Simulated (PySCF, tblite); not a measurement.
Isomers of C8H7Si (doublet state). All values are computed: GFN2-xTB (tblite) harmonic vibrations without scaling, gas phase. The method is semi-empirical: single wavenumbers can be off by several per cent or more. Modes of hydrogen on silicon can be 10 to 20 % off. One conformer each. Open shells enter through the occupations alone, without spin polarisation, and single modes of such species can be off by tens of per cent.

Electronic energies: B3LYP/pcH-1 single points on the GFN2-xTB geometries (PySCF, gas phase).

```tsv
SMILES	electronic energy, lowest = 0 (kcal/mol)
C#Cc1cccc([SiH2])c1	10.9
C#C[SiH]c1ccccc1	0.0
C#Cc1ccccc1[SiH2]	11.9
```

Q: How do GFN2-xTB zero-point energies change the relative energies?

A: 
```tsv
SMILES	ZPE (kcal/mol)	of it from modes above 1550 cm⁻¹	electronic (kcal/mol)	with ZPE, lowest = 0 (kcal/mol)	lowest mode (cm⁻¹)	rings
C#C[SiH]c1ccccc1	70.9	35.4	0.0	0.0	27	1
C#Cc1cccc([SiH2])c1	69.3	34.7	10.9	9.3	109	1
C#Cc1ccccc1[SiH2]	69.3	34.7	11.9	10.2	94	1
```

The zero-point energies span 1.6 kcal/mol, from `C#Cc1ccccc1[SiH2]` to `C#C[SiH]c1ccccc1`. The order is unchanged.

Q: And how do the electronic energies of GFN2-xTB itself compare?

A: `C#C[SiH]c1ccccc1` 8.5; `C#Cc1cccc([SiH2])c1` 1.3; `C#Cc1ccccc1[SiH2]` 0.0 kcal/mol, lowest = 0. Against the energies above, taken from the same isomer `C#C[SiH]c1ccccc1`, the largest difference is 20.4 kcal/mol.

Wall times with 16 atoms in the input: PySCF (3 runs), 61 s to 2 min each. They ran on one thread of AMD EPYC 9R45 or Arm Neoverse V1. Each time covers all that its run computed. The hosts were shared, so the times are rough.
